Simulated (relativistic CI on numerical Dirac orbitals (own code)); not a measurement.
**Radial parameters of Pa89+**

Method of calculation: Dirac-Coulomb-Breit CI, KLI orbitals optimised for each configuration, a model potential for QED, unscaled Slater integrals (own radial code, finite nucleus).

Slater integrals F^k, G^k are unscaled and averaged over j, outside the closed core (none); ζ comes from projecting the Hamiltonian with its Breit term on Σ l·s of the shell.

- 1s2s: G^0(1s,2s) = 726110 cm⁻¹; <r>(1s) = 0.01375, <r^2>(1s) = 0.0002649, <r>(2s) = 0.05474, <r^2>(2s) = 0.003606 (bohr units).
- 1s2p: G^1(1s,2p) = 932870, ζ(2p) = 2.2275e+07 cm⁻¹; <r>(1s) = 0.01375, <r^2>(1s) = 0.0002649, <r>(2p) = 0.04992, <r^2>(2p) = 0.00307 (bohr units).
- 1s3s: G^0(1s,3s) = 185770 cm⁻¹; <r>(1s) = 0.01374, <r^2>(1s) = 0.0002645, <r>(3s) = 0.1295, <r^2>(3s) = 0.01931 (bohr units).

Averages of the first 10 configurations, taken without configuration mixing, which lowers the lowest level and can move excited configurations by several eV; other configurations of the list can lie among them:

```csv
Configuration,Parity,States,Average energy above the lowest level (eV)
1s²,even,1,1
1s2s,even,4,93698
1s2p,odd,12,96570
1s3s,even,4,112317
1s3p,odd,12,113170
1s3d,even,20,113777
1s4s,even,4,118636
1s4p,odd,12,118991
1s4d,even,20,119246
1s4f,odd,28,119337
```

Cost: a run of the calculation behind this took 2.2 s on one thread (processor not recorded).
